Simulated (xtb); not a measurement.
HOSi, charge +1, singlet, geometry from GFN2-xTB (a state made from the parent by changing its charge).

Input for xtb:
```
$ xtb mol.xyz --gfn 2 --chrg 1 --uhf 0 --json

# file mol.xyz
3

O     -0.00000000    -0.00000000    -1.02917939
Si     0.00000000     0.00000000     0.45228432
H      0.00000000     0.00000000     1.90145462
```

Question: Give the HOMO-LUMO gap at the level xtb 6.7.1 with GFN2-xTB.

Answer: 5.79 eV

Question: Predict the partial charges in atom order from GFN2-xTB.

Answer: O1 0.03, Si2 0.70, H3 0.28

Question: Estimate the total energy that GFN2-xTB returns for this input.

Answer: -5.8606 Eh
